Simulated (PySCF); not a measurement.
Constitutional and geometric isomers with formula CH5NSi2. All species are isolated molecules in the gas phase. One relaxed conformer stands for each flexible species; it need not be the lowest. Strings in code marks are SMILES. Quantity: electronic energy of isomers of CH5NSi2 relative to `C1=N[SiH2][SiH2]1`. Level 1: PBE-D3(BJ)/def2-TZVP // B3LYP-D3(BJ)/def2-TZVP (PySCF). Level 2: B3LYP-D3(BJ)/def2-TZVP (PySCF). B3LYP has the VWN-RPA correlation part, as in Gaussian.

```
case                                             level 1 (kcal/mol)  level 2 (kcal/mol)
-----------------------------------------------  ------------------  ------------------
`C=[SiH]N=[SiH2]` (C–Si–N–Si torsion 32°)                       8.1                 4.3
`[H]/N=[SiH]\C=[SiH2]` (N–Si–C–Si torsion 180°)                15.2                13.9
`C1N=[SiH][SiH2]1`                                             16.8                21.1
`N=C=[SiH][SiH3]`                                              17.2                19.6
`N[SiH]=C=[SiH2]` (H–N–Si–C torsion 180°)                      19.0            withheld
`[H]/N=[SiH]/[SiH]=C` (C–Si–Si–N torsion 180°)                 19.4                20.5
`N=C1[SiH2][SiH2]1`                                            27.1                30.4
`[SiH2]=CN=[SiH2]` (Si–C–N–Si torsion 180°)                    33.4                33.9
```

Problem. Fit level 2 = a + b·x to the 7 complete rows by least squares, with x = level 1 in kcal/mol. Give a, b and the rms residual, and predict the withheld value.

Solution. Means of the 7 rows: x̄ = 19.6, ȳ = 20.529 kcal/mol. Σ(x − x̄)² = 411.94 and Σ(x − x̄)(y − ȳ) = 474.99, so b = 1.153 and a = ȳ − b·x̄ = -2.07 kcal/mol. The rms residual is 2.30 kcal/mol. At x = 19 the line gives 19.8 kcal/mol. The run for `N[SiH]=C=[SiH2]` (H–N–Si–C torsion 180°) gave 16.9 kcal/mol, so the line is off by 2.9 kcal/mol, within twice the rms residual.

Codes: PySCF.
